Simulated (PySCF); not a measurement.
Ligand exchange on a metal centre used in film growth or etching (Ta OH-CH3). Gas-phase values, no solvent. One relaxed conformer stands for each flexible species; it need not be the lowest.

Calculation: PySCF with B3LYP-D3(BJ)/def2-TZVP // TPSS-D3(BJ)/def2-SVP. B3LYP has the VWN-RPA correlation part, as in Gaussian. 

```
species                                      coordination number  HOMO (eV)
-------------------------------------------  -------------------  ---------
0 of 5 OH replaced by CH3 ([Ta(OH)5])                 (withheld)      -8.30
2 of 5 OH replaced by CH3 ([Ta(OH)3(CH3)2])                    5      -6.99
3 of 5 OH replaced by CH3                             (withheld)      -6.85
4 of 5 OH replaced by CH3 ([Ta(OH)(CH3)4])                     5      -6.77
```

Question: Some entries are withheld; supply them.

Answer: 
- 0 of 5 OH replaced by CH3 ([Ta(OH)5]), coordination number: 5
- 3 of 5 OH replaced by CH3, coordination number: 5
